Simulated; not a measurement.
CH₃F₃Ti⁻, that is TiMeF3 with one electron more. The state is a doublet with charge -1. Geometry r2SCAN-D4/def2-SVP, that of the neutral singlet; atoms count from 1.

Cartesian coordinates in Å:
```
Ti -0.641 0.710 0.156
C 0.708 -0.784 -0.172
H 0.278 -1.512 -0.880
H 0.935 -1.284 0.785
H 1.631 -0.352 -0.595
F 0.093 1.802 1.296
F -2.073 -0.045 0.796
F -0.930 1.465 -1.386
```

The highest occupied level of the charge -1 doublet lies above zero (up to 1.76 eV). By energy differences its removal costs 0.43 eV (vertical, to the charge 0 singlet, at PBE0-D4/def2-TZVPD); a positive level beside a positive removal energy at the same level points to self-interaction error.

(1) Estimate the Mulliken populations from the PBE0/def2-TZVPD orbitals of the program.

(2) Where does the spin sit?

(3) And the Mayer bond orders between bonded heavy atoms (over 0.3)?

## Answers

(1) 
| atom | charge (e) | spin (α − β) | d electrons |
| --- | --- | --- | --- |
| Ti1 | 1.58 | 1.02 | 2.15 |
| C2 | -1.00 | -0.05 | – |
| H3 | 0.20 | -0.01 | – |
| H4 | 0.20 | 0.01 | – |
| H5 | 0.20 | 0.01 | – |
| F6 | -0.72 | 0.00 | – |
| F7 | -0.73 | 0.01 | – |
| F8 | -0.73 | 0.01 | – |
Mulliken values and Mayer orders depend strongly on the basis. With diffuse functions, as here, like atoms can get unlike values, and bond orders can come out too low or too high.

(2) Summed by element: Ti 1.02, C -0.05, H 0.01, F 0.01, of 1 unpaired in all. Largest on single atoms: Ti1 1.02, C2 -0.05, H5 0.01.

(3) Ti1–C2 0.72 (2.04 Å); Ti1–F6 0.48 (1.74 Å); Ti1–F7 0.45 (1.74 Å); Ti1–F8 0.45 (1.74 Å).
